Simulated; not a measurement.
Gas-phase electronic energies from the program, PBE0-D4/def2-TZVP geometries. CCSD(T)/CBS adds triple-zeta CCSD(T) − MP2 to the extrapolated MP2 energy (def2 sets, frozen cores). This one scheme is used for every species. DFT in def2-TZVPP. B3LYP here is the variant with VWN-RPA as its local correlation; programs differ in this. Triplets are unrestricted, without spin–orbit coupling. Scalar relativity is left out up to krypton. Each species was taken in one conformer, which may not be the lowest.

Reaction (formal loss of a carbene): `C[S][Zn][OH]` → `[CH2]` (triplet) + `[OH][Zn][SH]`

```tsv
level	ΔE (kJ/mol)	difference from CCSD(T)/CBS
PBE-D4	419.8	10.6
r2SCAN-D4	388.4	-20.8
PBE0-D4	408.2	-1.0
B3LYP-D4	404.6	-4.6
ωB97X-V	419.8	10.6
ωB97M-V	411.3	2.1
B2PLYP	401.0	-8.2
PBE	414.1	4.9
r2SCAN	387.0	-22.2
PBE0	403.3	-5.9
B3LYP	395.2	-14.0
HF/def2-TZVPP	259.6	-149.6
MP2/def2-TZVPP	410.0	0.8
SCS-MP2/def2-TZVPP	411.1	1.9
CCSD/def2-TZVPP	383.4	-25.8
CCSD(T)/def2-TZVPP	395.6	-13.6
HF/def2-QZVPP	259.6	-149.6
MP2/def2-QZVPP	417.8	8.6
SCS-MP2/def2-QZVPP	420.2	11.0
HF/CBS(def2)	259.6	-149.6
MP2/CBS(def2)	423.6	14.4
CCSD/CBS(def2)	396.9	-12.3
CCSD(T)/CBS	409.2	0
```

Largest T1 diagnostic among the species: 0.016.

In def2-TZVPP, CCSD(T) changes the Hartree–Fock value by +136.0 kJ/mol (the triples alone add +12.2 kJ/mol) and MP2 changes it by +150.4 kJ/mol. From PBE to PBE0 (25 % exact exchange), in def2-TZVPP and without D4, ΔE moves by −10.8 kJ/mol.

CCSD(T)/CBS has its own doubt, a few kJ/mol, so smaller differences from it don't rank the levels.

Wall-clock times of runs on species here (3 to 8 atoms): CCSD(T)/def2-TZVPP single point, 1 s on 2 threads; r2SCAN-D4/def2-TZVPP single point (3 runs), 0.91 to 3.6 s each on 2 to 4 threads; CCSD(T)/def2-QZVPP single point, 5.5 s on 2 threads; PBE0-D4/def2-TZVP vibrational analysis (2 runs), 1.9 to 43 s each on 2 threads. They ran on AMD EPYC 7R13 or Intel Xeon Platinum 8488C. The hosts were shared, and the program was a development build.
